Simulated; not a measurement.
Input (B3LYP-D3(BJ)/def2-TZVP):

Input:
```yaml
crystal:
  periodic: [false, false, false]
  atoms:
    - {symbol: Cd, position_ang: [-0.93814253, -0.74041793, -0.77313158]}
    - {symbol: I, position_ang: [0.91617717, 0.70899414, 0.82829232]}
basis:
  gaussian:
    orbitals: def2-TZVP
hamiltonian:
  xc: b3lyp
  dispersion: d3bj
magnetization: {spin_polarized: true, initial_magnetization: 1}
relax: {f_tol: 0.002, max_steps: 150}
```

End of the output:

```
mean field -12671.32882336 eV, -465.6627453233 hartree, gradient 2.4e-5 eV, S^2 0.753486; 0 other end points of the search recorded, 0 dependent functions left out
the calculation of the forces begins
reference -12671.32900509 eV, -465.6627520019 hartree; 23, 22 occupied and 67, 68 virtual orbitals, 809 factors
relax step   4: F+E_penalty+E_count = -12671.43732197 eV  Δ(F+E_penalty+E_count) = -2.010e-4 eV  max|allowed force component| = 1.804e-3 eV/Å  Δτ_max = 0.0042 Å  (37 SCF iters, accepted)
integrals: 0.03 GiB planned
809 factors; their error is unknown
mean field: 0.36 GiB planned
mean field evaluation 64: about -12671.3288 eV, gradient 6.8e-5 eV
mean field -12671.32882336 eV, -465.6627453233 hartree, gradient 2.4e-5 eV, S^2 0.753486; 1 other end points of the search recorded, 0 dependent functions left out
the calculation of the forces begins
reference -12671.32900509 eV, -465.6627520019 hartree; 23, 22 occupied and 67, 68 virtual orbitals, 809 factors
Total energy: -12671.43750370 eV, -465.6667392523 hartree
Atom 0 at    -0.908410    -0.717178    -0.747454 Å, force    -0.001804    -0.001410    -0.001558 eV/Å
Atom 1 at     0.886445     0.685754     0.802615 Å, force     0.001804     0.001410     0.001558 eV/Å
Dipole moment:    -0.413962    -0.323570    -0.357505 e Å
```
